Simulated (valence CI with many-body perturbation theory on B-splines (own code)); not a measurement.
Rf LXXIII: electric-dipole lines

Calculated by relativistic CI+MBPT: four valence electrons over a frozen Dirac-Fock core [Ar] 3d10, radial functions for each j: 11 s, 11 p, 9 d, 7 f, 5 g, 2 h, 1 i, with the one-electron correlation potential Σ1 (screened to all orders), the two-electron term Σ2, the three-electron term Σ3, Breit, model QED; selected single and double excitations, second order for the rest (own B-spline code, finite nucleus).

No measured spectrum was set against this ion. As an estimate, large intervals hold to a few tenths of a per cent, small ones and those within an open d or f shell to about a per cent.

Lines 151 to 200 of 250 in falling wavelength, among levels below 138.25 Ry, chosen from the strongest by gf and those to the six lowest levels. Wavelengths and rates use the calculated energies. Electric multipoles are in the length gauge, E1 and E2 with the static RPA response of the core. Weak lines are less certain than strong ones. Lines between different terms over intervals too small for the method are left out, as are lines whose strength nearly cancels. Where a level lies close to another of its J and parity, the split of strength between their lines is uncertain. The highest levels of a list are the least certain.

Levels are named by their leading jj configuration (3d3/2^4 stands for four electrons in 3d with j = 3/2), which in mixed levels can hold well under half, so a name can repeat and another be missing. Letters in brackets count levels of one name in rising energy.

```tsv
λ vac (Å)	Upper	Lower	A (s⁻¹)	log gf	Branch %
15.13	(4s 4p1/2^2 4p3/2) J=1	(4s^2 4p1/2^2) J=0	7.80e+12	-0.10	98.2
15.13	(4s 4p1/2 4p3/2 4d3/2) J=3 [b]	(4s^2 4p1/2 4d3/2) J=2	5.78e+12	0.14	35.0
15.12	(4s 4p1/2 4p3/2^2) J=2 [b]	(4s^2 4p1/2 4p3/2) J=2	1.37e+13	0.37	98.4
15.10	(4s 4p1/2 4p3/2 4d3/2) J=1 [b]	(4s^2 4p1/2 4d3/2) J=2	6.33e+12	-0.19	37.0
15.07	(4s 4p1/2 4p3/2^2) J=1 [b]	(4s^2 4p1/2 4p3/2) J=2	1.25e+13	0.11	70.6
15.06	(4s 4p1/2 4p3/2 4d3/2) J=2 [c]	(4s^2 4p1/2 4d3/2) J=2	1.19e+12	-0.69	5.5
15.05	(4s 4p1/2 4p3/2 4d5/2) J=1 [c]	(4s^2 4p1/2 4d5/2) J=2	4.37e+12	-0.35	70.1
15.05	(4s 4p1/2 4p3/2 4d5/2) J=2 [c]	(4s^2 4p1/2 4d5/2) J=3	8.09e+12	0.14	75.1
15.04	(4s 4p1/2 4p3/2 4d3/2) J=1 [c]	(4s^2 4p1/2 4d3/2) J=2	8.52e+12	-0.06	50.6
15.03	(4s 4p1/2 4p3/2 4d3/2) J=3 [c]	(4s^2 4p1/2 4d3/2) J=2	9.04e+12	0.33	54.4
15.03	(4p1/2^2 4p3/2^2) J=2	(4s 4p1/2^2 4p3/2) J=2	4.88e+12	-0.08	43.4
15.02	(4s 4p1/2 4p3/2 4d5/2) J=3 [d]	(4s^2 4p1/2 4d5/2) J=3	8.66e+12	0.31	76.8
15.02	(4s 4p1/2 4p3/2^2) J=1 [a]	(4s^2 4p1/2 4p3/2) J=1	1.00e+13	0.01	95.0
15.01	(4s 4p1/2 4p3/2 4d5/2) J=2 [c]	(4s^2 4p1/2 4d5/2) J=2	1.07e+12	-0.74	10.0
15.00	(4s 4p1/2 4p3/2^2) J=2 [b]	(4s^2 4p1/2 4p3/2) J=1	1.46e+11	-1.61	1.0
14.97	(4s 4p1/2 4p3/2 4d5/2) J=2 [d]	(4s^2 4p1/2 4d5/2) J=3	3.63e+12	-0.21	25.9
14.95	(4s 4p1/2 4p3/2^2) J=1 [b]	(4s^2 4p1/2 4p3/2) J=1	5.14e+12	-0.29	29.0
14.93	(4s 4p1/2 4p3/2 4d5/2) J=2 [d]	(4s^2 4p1/2 4d5/2) J=2	7.17e+12	0.08	51.2
14.78	(4s 4p1/2 4p3/2 4d3/2) J=1 [a]	(4s 4p1/2^2 4p3/2) J=1	1.12e+07	-5.96	0.0
14.78	(4s 4p1/2 4p3/2 4d3/2) J=0 [a]	(4s 4p1/2^2 4p3/2) J=1	1.47e+12	-1.32	94.2
14.76	(4s 4p1/2 4p3/2 4d3/2) J=2 [a]	(4s 4p1/2^2 4p3/2) J=1	7.06e+11	-0.94	27.0
14.66	(4s 4p1/2 4p3/2 4d3/2) J=1 [d]	(4s^2 4p1/2 4d3/2) J=2	2.21e+11	-1.67	0.7
14.62	(4s 4p1/2 4p3/2 4d3/2) J=2 [d]	(4s^2 4p1/2 4d3/2) J=2	2.13e+12	-0.47	6.5
14.43	(4s 4p1/2^2 4f5/2) J=2	(4s^2 4p1/2 4p3/2) J=2	6.84e+10	-1.97	4.7
14.40	(4s 4p1/2 4p3/2 4d3/2) J=1 [a]	(4s 4p1/2^2 4p3/2) J=2	1.81e+11	-1.77	45.5
14.38	(4s 4p1/2^2 4f5/2) J=3	(4s^2 4p1/2 4p3/2) J=2	2.30e+10	-2.30	2.0
14.38	(4s 4p1/2 4p3/2 4d3/2) J=2 [a]	(4s 4p1/2^2 4p3/2) J=2	1.34e+12	-0.68	51.3
14.32	(4s 4p1/2^2 4f5/2) J=2	(4s^2 4p1/2 4p3/2) J=1	8.48e+07	-4.89	0.0
14.30	(4s 4p1/2 4p3/2 4d3/2) J=3 [a]	(4s 4p1/2^2 4p3/2) J=2	2.85e+11	-1.21	47.5
14.25	(4s 4p1/2 4p3/2 4d3/2) J=2 [b]	(4s 4p1/2^2 4p3/2) J=1	2.28e+11	-1.46	2.1
14.15	(4s 4p1/2 4p3/2 4d3/2) J=1 [b]	(4s 4p1/2^2 4p3/2) J=1	6.16e+11	-1.26	3.6
14.12	(4s 4p1/2 4p3/2 4d3/2) J=2 [c]	(4s 4p1/2^2 4p3/2) J=1	7.91e+10	-1.93	0.4
14.10	(4s 4p1/2 4p3/2 4d3/2) J=1 [c]	(4s 4p1/2^2 4p3/2) J=1	1.14e+10	-2.99	0.1
14.02	(4s^2 4d3/2^2) J=2	(4s^2 4p1/2 4d3/2) J=1	1.42e+13	0.32	54.2
14.01	(4s 4p1/2 4p3/2 4d5/2) J=2 [a]	(4s^2 4p1/2 4d3/2) J=1	7.38e+12	0.04	47.0
13.89	(4s 4p1/2 4p3/2 4d3/2) J=2 [b]	(4s 4p1/2^2 4p3/2) J=2	2.57e+12	-0.43	24.0
13.85	(4s^2 4p3/2 4d3/2) J=2	(4s^2 4p1/2 4p3/2) J=2	1.44e+13	0.32	60.2
13.82	(4s^2 4p3/2 4d3/2) J=3	(4s^2 4p1/2 4p3/2) J=2	1.54e+13	0.49	99.9
13.82	(4s 4p1/2 4p3/2 4d3/2) J=3 [b]	(4s 4p1/2^2 4p3/2) J=2	1.06e+13	0.33	64.4
13.80	(4s^2 4p3/2 4d3/2) J=1	(4s^2 4p1/2 4p3/2) J=2	2.45e+12	-0.68	12.2
13.80	(4s 4p1/2 4p3/2 4d3/2) J=1 [b]	(4s 4p1/2^2 4p3/2) J=2	9.90e+12	-0.07	57.9
13.78	(4s^2 4d3/2^2) J=0	(4s^2 4p1/2 4d3/2) J=1	4.00e+13	0.06	99.8
13.76	(4s 4p1/2 4p3/2 4d3/2) J=1 [d]	(4s 4p1/2^2 4p3/2) J=1	2.52e+13	0.33	76.2
13.76	(4s 4p1/2 4p3/2 4d3/2) J=2 [c]	(4s 4p1/2^2 4p3/2) J=2	1.99e+13	0.45	92.5
13.75	(4s^2 4p3/2 4d3/2) J=2	(4s^2 4p1/2 4p3/2) J=1	9.49e+12	0.13	39.7
13.74	(4s 4p1/2 4p3/2 4d3/2) J=1 [c]	(4s 4p1/2^2 4p3/2) J=2	8.14e+12	-0.16	48.3
13.74	(4s 4p1/2 4p3/2 4d3/2) J=3 [c]	(4s 4p1/2^2 4p3/2) J=2	7.44e+12	0.17	44.8
13.73	(4s 4p1/2 4p3/2 4d3/2) J=2 [d]	(4s 4p1/2^2 4p3/2) J=1	1.50e+13	0.32	46.0
13.71	(4s^2 4p3/2 4d3/2) J=0	(4s^2 4p1/2 4p3/2) J=1	1.90e+13	-0.27	100.0
13.71	(4s^2 4p3/2 4d3/2) J=1	(4s^2 4p1/2 4p3/2) J=1	1.75e+13	0.17	87.5
```

(1) How does gf follow from A for the line at 14.40 Å?

## Answers

(1) gf = 1.4992 × (2J+1)_upper × A / σ², with σ = 6946646 cm⁻¹ and 2J+1 = 3: gf = 0.0169.

Timing: the calculation behind this took 3.1 min on one thread of Arm Neoverse V2. The host was shared with other jobs, which can slow a run.
